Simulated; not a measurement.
Coupled-cluster diagnostics for (MeMg-mu-OH)2 (C2H8Mg2O2).

Geometry of the singlet (r2SCAN-D4/def2-SVP):

```xyz
14

C    -1.9247    2.1255    2.1303
C     1.9168   -2.1274   -2.1356
Mg   -0.7811    0.8786    0.8861
Mg    0.8000   -0.8760   -0.8717
O    -0.2423   -0.9977    0.7782
O     0.2627    1.0007   -0.7628
H    -1.8291    1.8665    3.2009
H    -3.0058    2.0739    1.9003
H    -1.6451    3.1915    2.0447
H    -0.4308   -1.7437    1.3536
H     2.9222   -1.7230   -2.3563
H     2.0766   -3.1359   -1.7126
H     1.4292   -2.2799   -3.1169
H     0.4514    1.7467   -1.3380
```

Correlated methods freeze 6 core orbitals; core or outer-core shells of Mg are correlated, in sets that lack core-valence functions.

Problem. Estimate the CCSD(T) correlation energy, the shares of MP2 and (T), T1 and the reference's ⟨S²⟩ for: charge 0, singlet, own geometry in def2-SVP; and the rough time on 4 threads of Intel Xeon 6975P-C on a shared host.

Solution. 
| state | basis | correlation (eV) | MP2 share (%) | (T) share (%) | T1 | ⟨S²⟩ (pure) | wall time |
| --- | --- | --- | --- | --- | --- | --- | --- |
| charge 0, singlet, own geometry | def2-SVP | -22.771 | 92.1 | 2.2 | 0.010 | 0.00 (0.00) | 9.5 s |
Customary marks for T1 are 0.02 (closed shells), 0.045 (open shells) and about 0.05 (3d metals). T1 stays under 0.02 throughout.
